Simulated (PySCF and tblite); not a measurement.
The numbers below are computed, except where a source is named.
Stationary points of C6H4N2S at GFN2-xTB, in Å:

Structure A

```
 1 N    -2.118   -1.925   -1.984
 2 C    -2.033   -1.469   -0.933
 3 C    -1.973   -0.933    0.362
 4 C    -0.955   -0.193    0.837
 5 C     0.234    0.179    0.137
 6 C     1.271    0.951    0.629
 7 C     2.267    1.108   -0.340
 8 N     2.041    0.516   -1.488
 9 S     0.624   -0.268   -1.496
10 H    -2.829   -1.154    0.985
11 H    -1.015    0.173    1.855
12 H     1.303    1.371    1.618
13 H     3.180    1.663   -0.217
```

Structure B

```
 1 N    -2.272   -0.354   -2.042
 2 C    -2.113   -0.590   -0.932
 3 C    -1.923   -0.877    0.435
 4 C    -0.747   -0.689    1.042
 5 C     0.433   -0.190    0.352
 6 C     0.884    1.095    0.211
 7 C     2.077    1.113   -0.538
 8 N     2.517   -0.047   -0.939
 9 S     1.538   -1.251   -0.462
10 H    -2.788   -1.252    0.963
11 H    -0.636   -0.920    2.095
12 H     0.394    1.963    0.610
13 H     2.635    1.997   -0.794
```

Structure C

```
 1 N    -2.702    0.974   -1.194
 2 C    -2.316    0.178   -0.463
 3 C    -1.899   -0.812    0.440
 4 C    -0.626   -1.046    0.811
 5 C     0.538   -0.345    0.366
 6 C     0.705    0.708   -0.512
 7 C     2.061    1.042   -0.618
 8 N     2.892    0.328    0.102
 9 S     2.109   -0.799    0.961
10 H    -2.702   -1.413    0.846
11 H    -0.440   -1.843    1.519
12 H    -0.089    1.202   -1.040
13 H     2.463    1.827   -1.235
```

Geometries: GFN2-xTB; energies: BP86/pcSseg-1 + D3(BJ); zero-point and thermal terms from GFN2-xTB harmonic modes (soft modes blended into free rotors).

Which structure is a saddle point, and along which motion?

B: one imaginary mode (55i cm⁻¹ at GFN2-xTB, mostly on S9, N1, C6), along the rotation about the C5–C4 bond (torsion C6–C5–C4–C3 from 0° to 179°, rising).

Give their symmetry and energies above the lowest.

A Cs, 0.0 kcal/mol; B C1, 5.4 kcal/mol; C Cs, 0.1 kcal/mol.

Cost: the run behind this (13 atoms in its input) needed 1.8 min (wall time) on one thread of Arm Neoverse V1, with a peak memory of 0.7 GiB. The host was shared, so the time is rough.
